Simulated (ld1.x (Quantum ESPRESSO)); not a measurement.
**magnesium: PAW pseudisation with PBE, non-relativistic reference atom.**

The input file (ld1.x (Quantum ESPRESSO) 7.5):

```
&input
   title='Mg', zed=12., rel=0, dft='PBE', iswitch=3,
   config='[Ne] 3s2 3p0',
   nld=2, rlderiv=3.00, eminld=-5.0, emaxld=5.0, deld=0.02
 /
 &inputp
   pseudotype=3, lpaw=.true., tm=.true., lloc=-2, rcloc=1.45,
   nlcc=.true., new_core_ps=.true.,
   which_augfun='PSQ', rmatch_augfun_nc=.true.,
   file_pseudopw='Mg.UPF', file_wfcaegen='ae.wfc', file_wfcncgen='nc.wfc', file_beta='beta', file_chi='chi', file_wfcusgen='us.wfc'
 /
4
3S  1  0   2.00   0.00  2.15  2.75  0.0
3S  1  0   0.00   1.50  2.15  2.75  0.0
2P  2  1   6.00   0.00  1.10  1.25  0.0
3P  3  1   0.00   0.00  1.10  1.25  0.0
 &test
   configts(1)='2p6 3s2 3p0'
 /
```

Command:

```bash
ld1.x < Mg.in > Mg.out
```

The program printed (shortened: banner, matrices, multipoles, cross overlaps and the repeated all-electron block are left out):

```
Program LD1 v.7.5
     --------------------------- All-electron run ----------------------------

     Mg

     atomic number is 12.00
     dft =PBE   lsd =0 sic =0 latt =0  beta=0.20 tr2=1.0E-14
     Exchange-correlation= PBE
                           (   1   4   3   4   0   0   0)
     mesh =1129 r(mesh) = 100.99726 a.u. xmin = -7.00 dx = 0.01250
     1 Ry =  13.60569312 eV

     n l     nl                  e(Ry)          e(Ha)          e(eV)
     1 0     1S 1( 2.00)       -92.4018       -46.2009     -1257.1899
     2 0     2S 1( 2.00)        -5.8470        -2.9235       -79.5519
     2 1     2P 1( 6.00)        -3.4291        -1.7146       -46.6556
     3 0     3S 1( 2.00)        -0.3454        -0.1727        -4.6988
     3 1     3P 1( 0.00)        -0.0983        -0.0491        -1.3373

     final scf error:  7.5E-15 reached in  27 iterations

     Etot =    -399.911397 Ry,    -199.955698 Ha,   -5441.071737 eV

     Ekin =     399.187802 Ry,     199.593901 Ha,    5431.226737 eV
     Encl =    -958.075728 Ry,    -479.037864 Ha,  -13035.284338 eV
     Eh   =     191.588231 Ry,      95.794115 Ha,    2606.690671 eV
     Exc  =     -32.611702 Ry,     -16.305851 Ha,    -443.704806 eV

     normalization and overlap integrals

     s(1S/1S) =  1.000000  <r> =   0.1309  <r2> =    0.0231  r(max) =   0.0854
     s(2S/2S) =  1.000000  <r> =   0.6989  <r2> =    0.5884  r(max) =   0.5502
     s(2P/2P) =  1.000000  <r> =   0.6897  <r2> =    0.6117  r(max) =   0.4796
     s(3S/3S) =  1.000000  <r> =   3.1553  <r2> =   11.6883  r(max) =   2.5602
     s(3P/3P) =  1.000000  <r> =   4.5885  <r2> =   25.4495  r(max) =   3.4559

     ------------------------ End of All-electron run ------------------------

     --------------------- Generating PAW atomic setup --------------------

      Generating local potential from pseudized AE potential:
      Matching radius rcloc =   1.4500
      Enforcing V''(0)=0 (lloc=-2)

      Local pseudo, rcloc= 1.441 Estimated cut-off energy=    14.47 Ry

      Computing core charge for nlcc:

       r > 0.19 : true rho core
      Core charge pseudized with two Bessel functions
      Integrated core pseudo-charge :   3.56
      Wfc-us  3S rcutus= 2.760  Estimated cut-off energy=     5.95 Ry
      Wfc-us  3S rcutus= 2.760  Estimated cut-off energy=    11.79 Ry
      Wfc-us  2P rcutus= 1.240  Estimated cut-off energy=    53.55 Ry
      Wfc-us  3P rcutus= 1.240  Estimated cut-off energy=   102.25 Ry

     Required augmentation: PSQ   radius:    2.750000

     Q pseudized with Bessel functions
     Expected ecutrho=     239.4907 due to l1=  1   l2=  1

     Estimated PAW energy =  -95.210063 Ryd

     ------------------- End of pseudopotential generation -------------------

     Computing logarithmic derivative in   2.99326
     Computing logarithmic derivative in   2.99326
     Computing the partial wave expansion
     R is outside the sphere for l=    0 j= 0.00
     R is outside the sphere for l=    0 j= 0.00
     R is outside the sphere for l=    1 j= 0.00
     R is outside the sphere for l=    1 j= 0.00

     ---------------------- Testing the pseudopotential ----------------------

     Mg

     atomic number is 12.00   valence charge is  8.00
     dft = SLA  PW   PBX  PBC   lsd =0 sic =0 latt =0  beta=0.20 tr2=1.0E-14
     mesh =1129 r(mesh) = 100.99726 xmin = -7.00 dx = 0.01250

     n l     nl             e AE (Ry)        e PS (Ry)    De AE-PS (Ry)
     2 1     2P   1( 6.00)       -3.42912       -3.42912       -0.00000
     1 0     3S   1( 2.00)       -0.34536       -0.34536        0.00000
     3 1     3P   1( 0.00)       -0.09829       -0.09829       -0.00000

     eps = 5.6E-15  iter =  2

     Etot =    -399.911397 Ry,    -199.955698 Ha,   -5441.071737 eV
     Etotps =   -95.210063 Ry,     -47.605031 Ha,   -1295.398898 eV

     Ekin =      96.088957 Ry,      48.044478 Ha,    1307.356861 eV
     Encl =    -217.444193 Ry,    -108.722096 Ha,   -2958.478957 eV
     Ehrt =      58.756875 Ry,      29.378437 Ha,     799.428006 eV
     Ecxc =     -32.611702 Ry,     -16.305851 Ha,    -443.704808 eV
     (Ecc =     -11.873713 Ry,      -5.936857 Ha,    -161.550097 eV)

     ---------------------- End of pseudopotential test ----------------------
```

Generation and configuration tests took about 2 s on one core of a shared server CPU.

Transferability test of the new file with ld1.x, input:

```
&input
   title='Mg', zed=12., rel=0, dft='PBE', iswitch=2,
   config='[Ne] 3s2 3p0'
 /
 &test
   file_pseudo='Mg.UPF', nconf=8,
   configts(1)='2p6 3s2 3p0',
   configts(2)='2p6 3s1 3p0',
   configts(3)='2p6 3s0 3p0',
   configts(4)='2p6 3s1.5 3p0',
   configts(5)='2p6 3s1 3p1',
   configts(6)='2p6 3s0 3p1',
   configts(7)='2p5 3s2 3p0',
   configts(8)='2p6 3s0 3p2'
 /
```

```bash
ld1.x < Mg.test.in > Mg.test.out
```

Pseudopotential blocks of its output, shortened (energy terms left out; the distinct warnings before each block abridged to one line each):

```
     ---------------------- Testing the pseudopotential ----------------------

     n l     nl             e AE (Ry)        e PS (Ry)    De AE-PS (Ry)
     2 1     2P   1( 6.00)       -3.42912       -3.42912       -0.00000
     1 0     3S   1( 2.00)       -0.34536       -0.34536        0.00000
     3 1     3P   1( 0.00)       -0.09829       -0.09829       -0.00000

     eps = 5.5E-15  iter =  2

     Etot =    -399.911397 Ry,    -199.955698 Ha,   -5441.071738 eV
     Etotps =   -95.210063 Ry,     -47.605031 Ha,   -1295.398898 eV

     ---------------------- End of pseudopotential test ----------------------

          Warning: n=2, l=1 expected 0 nodes, found 1
     ---------------------- Testing the pseudopotential ----------------------

     n l     nl             e AE (Ry)        e PS (Ry)    De AE-PS (Ry)
     2 1     2P   1( 6.00)       -4.09419       -4.09542        0.00123
     1 0     3S   1( 1.00)       -0.83500       -0.83504        0.00004
     3 1     3P   1( 0.00)       -0.51838       -0.51838        0.00000

     eps = 6.1E-15  iter = 28

     Etot =    -399.327183 Ry,    -199.663591 Ha,   -5433.123107 eV
     Etotps =   -94.625843 Ry,     -47.312922 Ha,   -1287.450187 eV
     dEtot_ae =       0.584214 Ry
     dEtot_ps =       0.584219 Ry,   Delta E=      -0.000006 Ry

     ---------------------- End of pseudopotential test ----------------------

          BEWARE! Errors in PS-KS equations
     Warning: n=1, l=0 expected 0 nodes, found 3
     Warning: n=3, l=1 expected 1 nodes, found 3
     ---------------------- Testing the pseudopotential ----------------------

     n l     nl             e AE (Ry)        e PS (Ry)    De AE-PS (Ry)
     2 1     2P   1( 6.00)       -4.90367       -4.90367        0.00000
     1 0     3S   1( 0.00)       -1.34289       -1.34289        0.00000
     3 1     3P   1( 0.00)       -0.94717       -0.94717        0.00000

     eps = 2.7E-29  iter =  3

     Etot =    -398.224573 Ry,    -199.112287 Ha,   -5418.121335 eV
     Etotps =   -46.986713 Ry,     -23.493357 Ha,    -639.286803 eV
     dEtot_ae =       1.686823 Ry
     dEtot_ps =      48.223350 Ry,   Delta E=     -46.536526 Ry

     ---------------------- End of pseudopotential test ----------------------

          ---------------------- Testing the pseudopotential ----------------------

     n l     nl             e AE (Ry)        e PS (Ry)    De AE-PS (Ry)
     2 1     2P   1( 6.00)       -3.74167       -3.74212        0.00044
     1 0     3S   1( 1.50)       -0.58123       -0.58123       -0.00000
     3 1     3P   1( 0.00)       -0.29751       -0.29751       -0.00001

     eps = 3.5E-15  iter =  9

     Etot =    -399.680634 Ry,    -199.840317 Ha,   -5437.932058 eV
     Etotps =   -94.979303 Ry,     -47.489651 Ha,   -1292.259248 eV
     dEtot_ae =       0.230762 Ry
     dEtot_ps =       0.230760 Ry,   Delta E=       0.000002 Ry

     ---------------------- End of pseudopotential test ----------------------

          ---------------------- Testing the pseudopotential ----------------------

     n l     nl             e AE (Ry)        e PS (Ry)    De AE-PS (Ry)
     2 1     2P   1( 6.00)       -3.57964       -3.58032        0.00067
     1 0     3S   1( 1.00)       -0.41577       -0.41578        0.00001
     3 1     3P   1( 1.00)       -0.15241       -0.15241       -0.00000

     eps = 1.9E-15  iter =  9

     Etot =    -399.655935 Ry,    -199.827968 Ha,   -5437.596007 eV
     Etotps =   -94.954596 Ry,     -47.477298 Ha,   -1291.923094 eV
     dEtot_ae =       0.255461 Ry
     dEtot_ps =       0.255467 Ry,   Delta E=      -0.000005 Ry

     ---------------------- End of pseudopotential test ----------------------
```

The test run then stopped with an error in new_paw_hamiltonian: “negative rho”.
